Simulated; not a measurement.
The cluster BiC₈⁺. Total charge 1; singlet. Geometry PBE-D4/def2-SVP.

```xyz
9

Bi   -0.253    2.417   -1.768
C     1.013    0.603   -1.730
C    -1.451    0.699    0.831
C    -1.292   -0.527    1.397
C     0.697   -1.804    0.799
C     1.483   -1.302   -0.059
C    -0.364   -1.380    1.529
C    -1.253    1.678    0.062
C     1.418   -0.385   -1.061
```

In the def2 sets Bi takes a core potential; there is no spin–orbit coupling. The restricted singlet is unstable towards broken spin symmetry at other levels; at PBE-D4/def2-SVP, PBE-D4/def2-TZVP, BLYP-D4/def2-TZVP, r2SCAN-D4/def2-TZVP and others this wasn't settled. Another isomer (singlet) lies 0.96 eV lower at PBE0-D4/def2-TZVP; other spin states weren't run for this one.

(1) Estimate the orbital energies around the gap (eV) with PBE-D4/def2-SVP, PBE-D4/def2-TZVP, BLYP-D4/def2-TZVP, r2SCAN-D4/def2-TZVP, PBE0-D4/def2-SVP.

Answers

(1) 
```tsv
orbital	PBE-D4/def2-SVP	PBE-D4/def2-TZVP	BLYP-D4/def2-TZVP	r2SCAN-D4/def2-TZVP	PBE0-D4/def2-SVP
HOMO−5	-13.39	-13.35	-13.15	-13.66	-14.68
HOMO−4	-13.24	-13.19	-12.99	-13.47	-14.45
HOMO−3	-12.49	-12.45	-12.25	-12.70	-13.62
HOMO−2	-12.15	-12.13	-11.94	-12.36	-13.21
HOMO−1	-10.58	-10.54	-10.36	-10.69	-11.48
HOMO	-10.36	-10.33	-10.17	-10.44	-11.16
LUMO	-10.06	-10.02	-9.86	-10.07	-9.61
LUMO+1	-8.64	-8.61	-8.46	-8.54	-7.88
LUMO+2	-7.54	-7.53	-7.37	-7.44	-6.76
LUMO+3	-7.29	-7.39	-7.26	-7.27	-6.15
LUMO+4	-6.73	-6.77	-6.65	-6.56	-5.80
LUMO+5	-6.41	-6.45	-6.36	-6.21	-5.65
```

Wall time of the runs with 9 atoms in the input: PBE-D4/def2-SVP single point, 1.6 s; PBE0-D4/def2-SVP single point, 2.4 s; BLYP-D4/def2-TZVP single point, 4 s; PBE-D4/def2-TZVP single point, 5 s; r2SCAN-D4/def2-TZVP single point, 7.5 s. They ran on 4 threads of Arm Neoverse V2. This isn't a like-for-like benchmark. The hosts were shared, so the times are rough. The program was a development build.
